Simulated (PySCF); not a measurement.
CH₆OSi (SMILES C[SiH2]O), singlet, at a GFN2-xTB geometry; PBE0/6-31G run with PySCF.

A correct input:

Input for PySCF:
```python
from pyscf import gto, scf, dft

mol = gto.M(
    atom='''
Si   -0.173983    0.458369    0.184562
C     1.565465   -0.269902   -0.038713
O    -1.323867   -0.553635   -0.368900
H    -0.397832    1.625983   -0.656551
H    -0.389348    0.731492    1.610249
H     1.713503   -1.161687    0.566309
H     2.329065    0.445080    0.249722
H     1.749830   -0.544005   -1.074306
H    -1.371316   -1.465537   -0.095823
''',
    basis='6-31g',
    charge=0,
    spin=0,
    verbose=4,
)

mf = dft.RKS(mol)
mf.xc = 'pbe0'
mf.kernel()
```

It converges to -406.10872 Eh.

Edit:
```diff
 mf = dft.RKS(mol)
-mf.xc = 'pbe0'
+mf.xc = '0.25*HF + 0.75*PBE + PBE'
 mf.kernel()
```

**Question.** What does the program do after this edit?

**Answer.** The text has no comma between exchange and correlation. The run ends without an error, but with the wrong result: -443.40883 Eh against -406.10872 Eh for the correct input (-37.30 Eh). Signs: functional in use 0.25*HF + 0.75*PBE + PBE in place of pbe0.

Edit:
```diff
 mf = dft.RKS(mol)
-mf.xc = 'pbe0'
+mf.xc = '25*HF + 0.75*PBE, PBE'
 mf.kernel()
```

**Question.** What happens when this is run?

**Answer.** Exact exchange was typed in per cent. The run ends without an error, but with the wrong result: -1450.98692 Eh against -406.10872 Eh for the correct input (-1044.88 Eh). Signs: functional in use 25*HF + 0.75*PBE, PBE in place of pbe0.

Edit:
```diff
 mf = dft.RKS(mol)
-mf.xc = 'pbe0'
+mf = mf.define_xc_('0.25*HF + 0.75*PBE, PBE', xctype='GGA')
 mf.kernel()
```

**Question.** Predict the outcome of the edited job.

**Answer.** The hybrid was given through define_xc_ with an HF term. The run ends without an error, but the exact-exchange term is dropped: -397.16652 Eh against -406.10872 Eh for the correct input.
